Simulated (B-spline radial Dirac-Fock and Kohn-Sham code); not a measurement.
Elastic scattering of 3.86 keV electrons by neutral flerovium

Method: relativistic (Dirac) partial waves in the static field of the Dirac-Fock atom with Furness-McCarthy exchange, without polarisation or absorption potentials. Computed with a radial B-spline solver.

```
θ (°)  dσ/dΩ (Å²/sr)  Sherman function
    5           15.9            -0.001
   10           2.38            -0.003
   15          0.765             0.004
   20          0.354             0.021
   25          0.196             0.031
   30          0.119             0.013
   35         0.0774            -0.040
   40         0.0539            -0.102
   45         0.0411            -0.125
   50         0.0339            -0.078
   55         0.0291             0.024
   60         0.0247             0.143
   65         0.0202             0.248
   70         0.0154             0.312
   75         0.0110             0.293
   80        0.00770             0.113
   85        0.00615            -0.247
   90        0.00661            -0.499
   95        0.00884            -0.460
  100         0.0121            -0.309
  105         0.0153            -0.162
  110         0.0172            -0.040
  115         0.0171             0.066
  120         0.0147             0.172
  125         0.0105             0.302
  130        0.00562             0.510
  135        0.00195             0.863
  140        0.00135            -0.109
  145        0.00532            -0.426
  150         0.0146            -0.292
  155         0.0287            -0.199
  160         0.0460            -0.137
  165         0.0641            -0.093
  170         0.0799            -0.058
  175         0.0907            -0.028
```

The total elastic cross section is 1.93 Å², the first transport cross section 0.231 Å² and the second, weighted with (3/2) sin²θ, 0.261 Å². The mean deflection is ⟨1 − cos θ⟩ = 0.120, and 5.0 % of the collisions scatter beyond 90°.

On this grid of angles the cross section has minima near 85°, 140°.
